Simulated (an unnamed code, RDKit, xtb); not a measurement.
System: S₂O₂, net charge 0, singlet state. SMILES: O=S(=O)=S

Atoms: S1, S2, O3, O4. Bonds: S1-S2, S1-O3, S1-O4.

Optimised bond lengths (Å) and angles (degrees) at several levels: GFN-FF with xtb; MMFF94 with RDKit; B3LYP-D3(BJ)/def2-TZVP with the unnamed code.

```tsv
coordinate	GFN-FF	MMFF94	B3LYP-D3(BJ)/def2-TZVP
S1-S2	…	2.035	1.881
S1-O3	…	1.510	1.435
S2-S1-O3	…	115.1	120.4
O3-S1-O4	…	115.0	119.2
```

What belongs in the gaps?


- S1-S2, GFN-FF: 2.134
- S1-O3, GFN-FF: 1.494
- S2-S1-O3, GFN-FF: 122.5
- O3-S1-O4, GFN-FF: 115.1
